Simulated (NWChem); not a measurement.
Species: AlH₂SCl₃; SMILES of its parts S.[Cl][Al]([Cl])[Cl]

```xyz
7

Al     0.1536    -0.3145     0.0780
Cl    -1.4383    -1.4482    -0.7089
Cl     0.1750    -0.0087     2.1683
Cl     2.0175    -0.3659    -0.9028
S     -0.5948     1.9398    -0.6870
H     -1.6200     2.0818     0.1850
H      0.2538     2.6672     0.0762
```
Atoms are numbered in this order, from 1.

Coordinates come from a PBE0/def2-SVP optimisation.

Question: Give the principal values of the shielding tensors (ppm) of Al1, Cl2, Cl3, S5 from Hartree-Fock/6-31G* (spherical d), GIAO (NWChem), with their diamagnetic and paramagnetic parts as GIAO splits them.

Answer: 
| atom | σ11 | σ22 | σ33 | isotropic | diamagnetic | paramagnetic |
|---|---|---|---|---|---|---|
| Al1 | 466.7 | 557.2 | 559.3 | 527.7 | 795.6 | -267.9 |
| Cl2 | 974.8 | 978.4 | 1075.2 | 1009.5 | 1148.7 | -139.2 |
| Cl3 | 957.8 | 966.3 | 1065.2 | 996.5 | 1148.6 | -152.1 |
| S5 | 573.2 | 665.4 | 777.5 | 672.1 | 1055.5 | -383.5 |
